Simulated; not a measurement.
The numbers below are computed, except where a source is named.
Orbital eigenvalues (eV) of the americium ion Am+, [Rn] 5f7 7s1, at several levels of relativity; Dirac values are averaged over j with weights 2j + 1. Spin-unpolarised spherical Kohn-Sham, PBE, point nucleus unless stated (finite: rms radius 5.9048 fm), a radial shooting solver on a logarithmic mesh with Libxc functionals. A level marked "c x" has the speed of light scaled by that factor and shares open shells by 2j + 1; other Dirac levels either fill j = l - 1/2 first or share by 2j + 1.

shell       non-rel.  scalar-rel., finite nucleus  Dirac, 2j+1 shares, finite nucleus  Dirac, c x 10  change of magnitude, last against first (%)
4p           -1089.6                      -1196.6                             -1217.5        -1090.6                                        +0.09
4d           -836.69                      -829.63                             -826.29        -836.63                                        -0.01
4f           -485.00                      -447.00                             -444.62        -484.63                                        -0.08
5s           -268.96                      -358.63                             -356.88        -269.59                                        +0.23
5p           -215.49                      -239.05                             -244.40        -215.71                                        +0.10
5d           -121.56                      -117.45                             -116.88        -121.52                                        -0.03
6s           -41.461                      -57.012                             -56.732        -41.559                                        +0.23
6p           -27.028                      -29.208                             -30.225        -27.045                                        +0.06
5f           -14.934                      -8.8199                             -8.6979        -14.868                                        -0.44
6d (empty)   -7.8258                      -6.7335                             -6.7598        -7.8133                                        -0.16
7s           -7.5982                      -9.0196                             -9.0309        -7.6066                                        +0.11
7p (empty)   -5.1560                      -5.0860                             -5.1866        -5.1554                                        -0.01

Time and hardware: 4 timed runs behind this needed 0.19 to 0.33 s of wall time each, on one thread (processor not recorded).
